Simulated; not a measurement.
CH$_{3}$Si, charge +1, singlet, at a GFN2-xTB geometry (a state made from the parent by changing its charge); MP2/6-31G**.

The input:
Input:
```yaml
crystal:
  periodic: [false, false, false]
  atoms:
    - {symbol: C, position_ang: [-1.08417464, 0.00728085, -0.00679304]}
    - {symbol: Si, position_ang: [0.78388073, -0.00526421, 0.00491151]}
    - {symbol: H, position_ang: [-1.48875612, -0.60148259, -0.82507737]}
    - {symbol: H, position_ang: [-1.48220116, 1.02217807, -0.13099801]}
    - {symbol: H, position_ang: [-1.49832506, -0.39068170, 0.92807251]}
basis:
  gaussian:
    orbitals: 6-31G__.json
total_charge: 1
magnetization: {spin_polarized: false}
correlation: {method: mp2, electrons: outside_noble_gas}
accuracy: high
```
The basis file holds 6-31G** in the JSON format of the Basis Set Exchange.

Problem. Predict the main parts of the log of this run.

Solution. 
```
Functional definition: HF
1064 factors; integrals over basis functions are off by at most 3.9e-9 eV
mean field evaluation 1: about -8926.7431 eV, gradient 4.2e1 eV
mean field evaluation 2: about -8926.7490 eV, gradient 4.1e1 eV
mean field evaluation 4: about -8931.2149 eV, gradient 2.2e0 eV
mean field evaluation 8: about -8931.2514 eV, gradient 1.1e-4 eV
mean field -8931.25139004 eV, -328.2174347644 hartree, gradient 2.2e-8 eV, S^2 0.000000; 0 other end points of the search recorded, 0 dependent functions left out
6 core orbitals not correlated
reference -8931.25139004 eV, -328.2174347644 hartree; 5, 5 occupied and 38, 38 virtual orbitals, 1064 factors
second order -5.51428698 eV of doubles, -0.00000000 eV of singles
Total energy: -8936.76567702 eV, -328.4200810732 hartree
```
